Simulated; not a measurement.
`CBNC=[Se]` → B• + 2 C• + 6 H• + N• + Se•  (atomization)

Calculated with an electronic-structure code (gas phase, PBE0-D4/def2-TZVP geometries, no zero-point term in ΔE). CBS: MP2 limit from def2 TZ/QZ plus the TZ coupled-cluster correction, frozen cores. This one scheme is used for every species, atoms too. Functionals use def2-TZVPP. HSE06 is defined as in plane-wave codes. Open shells (•) are unrestricted, without spin–orbit coupling. Spin–orbit coupling would lower the free atoms: a little for B, C; clearly for Se. For Se outer-core shells are correlated without core-valence functions, so the limit isn't a true one: a few kJ/mol of doubt a bond, and 10 to 20 or more in all where bonds break to atoms. Scalar relativity is left out up to krypton. Each species was taken in one conformer, which may not be the lowest.

```csv
level,ΔE (kJ/mol)
HSE06-D4,4233.0
CAM-B3LYP,4199.1
MP2/def2-SVP,4027.4
MP2/def2-QZVPP,4207.8
```

(1) What does CCSD(T)/CBS give? (Best estimate.)

Largest T1 diagnostic among the species: 0.017.

Results:

(1) The program gave: +4183.0 kJ/mol. The listed levels differ from it by 50.0, 16.1, -155.6, 24.8 kJ/mol.

Leaving LDA and LC-ωPBE aside and taking each functional with its dispersion term where it has one, the values, not all of them listed here, spread over 234.8 kJ/mol, from BHLYP-D4 to PBE-D4. LDA lies +539.0 kJ/mol from PBE without D4, its usual overbinding. From r2SCAN to r2SCAN0 (25 % exact exchange), in def2-TZVPP and without D4, ΔE moves by −70.6 kJ/mol: exact exchange takes away binding that semilocal exchange gives to molecules.

For atomizations the MP2-based limit and the directly extrapolated one differ by several kJ/mol either way, and by 10 to 25 for some Ge, Se and Sn compounds, so smaller differences from it don't rank the levels.

Wall times of runs on species here (11 atoms): PBE-D4/def2-TZVPP single point, 2.6 s; BHLYP-D4/def2-TZVPP single point, 9.6 s; LC-wPBE/def2-TZVPP single point, 13 s; CCSD(T)/def2-SVP single point, 37 s; PBE0-D4/def2-TZVP relaxation, 37 s; PBE0-D4/def2-TZVP vibrational analysis, 7.5 min. They ran on 4 threads of Arm Neoverse V2 (where recorded). Some hosts were shared, so the times are rough. The program was a development build.
